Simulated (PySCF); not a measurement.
Isomers of C5H11FN2Si2.

All values: PBE0/pcSseg-1 (PySCF) at GFN2-xTB geometries, gas phase, one conformer each.

(1) Rank by the highest Hirshfeld charge on any atom, highest value first.
A. `[N:1]#[C:2][CH2:3][C:4]1([Si@H:5]([F:6])[NH:7][SiH3:8])[CH2:9][CH2:10]1` with C2–C3–C4–Si5 -61°, C3–C4–Si5–F6 -168°, C4–Si5–N7–Si8 159°
B. `[CH3:1][SiH:2]([CH3:3])[n:4]1[n:5][c:6]([F:7])[cH:8][c:9]1[SiH3:10]` with C1–Si2–N4–N5 81°
C. `[N:1]#[C:2][CH2:3][Si@@H:4]([NH:5][SiH3:6])[C:7]1([F:8])[CH2:9][CH2:10]1` with C2–C3–Si4–N5 52°, C3–Si4–N5–Si6 147°, C3–Si4–C7–F8 -52°
D. `[CH3:1][c:2]1[c:3]([F:4])[cH:5][n:6][n:7]1[SiH2:8][CH2:9][SiH3:10]` with N6–N7–Si8–C9 39°, N7–Si8–C9–Si10 59°

(2) Rank by HOMO energy, highest first.
A. `[CH3:1][c:2]1[c:3]([F:4])[cH:5][n:6][n:7]1[SiH2:8][CH2:9][SiH3:10]` with N6–N7–Si8–C9 39°, N7–Si8–C9–Si10 59°
B. `[CH3:1][SiH:2]([CH3:3])[n:4]1[n:5][c:6]([F:7])[cH:8][c:9]1[SiH3:10]` with C1–Si2–N4–N5 81°
C. `[N:1]#[C:2][CH2:3][C:4]1([Si@H:5]([F:6])[NH:7][SiH3:8])[CH2:9][CH2:10]1` with C2–C3–C4–Si5 -61°, C3–C4–Si5–F6 -168°, C4–Si5–N7–Si8 159°

(3) Rank by LUMO energy, lowest first.
A. `[CH3:1][c:2]1[c:3]([F:4])[cH:5][n:6][n:7]1[SiH2:8][CH2:9][SiH3:10]` with N6–N7–Si8–C9 39°, N7–Si8–C9–Si10 59°
B. `[CH3:1][SiH:2]([CH3:3])[n:4]1[n:5][c:6]([F:7])[cH:8][c:9]1[SiH3:10]` with C1–Si2–N4–N5 81°
C. `[N:1]#[C:2][CH2:3][C:4]1([Si@H:5]([F:6])[NH:7][SiH3:8])[CH2:9][CH2:10]1` with C2–C3–C4–Si5 -61°, C3–C4–Si5–F6 -168°, C4–Si5–N7–Si8 159°

## Answers

(1) A (+0.450 e), B (+0.430 e), C (+0.407 e), D (+0.395 e).

(2) A (-6.81 eV), B (-7.31 eV), C (-7.64 eV).

(3) B (-0.40 eV), A (-0.05 eV), C (0.15 eV).

All values together:

```csv
SMILES,μ (D),HOMO (eV),LUMO (eV),lowest IAO charge (e),highest IAO charge (e),lowest Hirshfeld charge (e),highest Hirshfeld charge (e)
N#CC[Si@@H](N[SiH3])C1(F)CC1,3.75,-7.67,0.13,-0.941 (N),+1.062 (Si),-0.329 (N),+0.407 (Si)
N#CCC1([Si@H](F)N[SiH3])CC1,2.80,-7.64,0.15,-0.953 (N),+1.303 (Si),-0.334 (N),+0.450 (Si)
Cc1c(F)cnn1[SiH2]C[SiH3],2.40,-6.81,-0.05,-0.827 (C),+0.899 (Si),-0.244 (C),+0.395 (Si)
C[SiH](C)n1nc(F)cc1[SiH3],2.92,-7.31,-0.40,-0.730 (C),+1.047 (Si),-0.214 (C),+0.430 (Si)
```

Conformers: `[N:1]#[C:2][CH2:3][Si@@H:4]([NH:5][SiH3:6])[C:7]1([F:8])[CH2:9][CH2:10]1` with C2–C3–Si4–N5 52°, C3–Si4–N5–Si6 147°, C3–Si4–C7–F8 -52°; `[N:1]#[C:2][CH2:3][C:4]1([Si@H:5]([F:6])[NH:7][SiH3:8])[CH2:9][CH2:10]1` with C2–C3–C4–Si5 -61°, C3–C4–Si5–F6 -168°, C4–Si5–N7–Si8 159°; `[CH3:1][c:2]1[c:3]([F:4])[cH:5][n:6][n:7]1[SiH2:8][CH2:9][SiH3:10]` with N6–N7–Si8–C9 39°, N7–Si8–C9–Si10 59°; `[CH3:1][SiH:2]([CH3:3])[n:4]1[n:5][c:6]([F:7])[cH:8][c:9]1[SiH3:10]` with C1–Si2–N4–N5 81°.

Run times: 4 timed runs behind this (PBE0/pcSseg-1 NMR shielding; inputs of 21 atoms) took 52 s to 2 min of wall time each, on one thread of Arm Neoverse N1 or Arm Neoverse V1. The hosts were shared, so the times are rough.
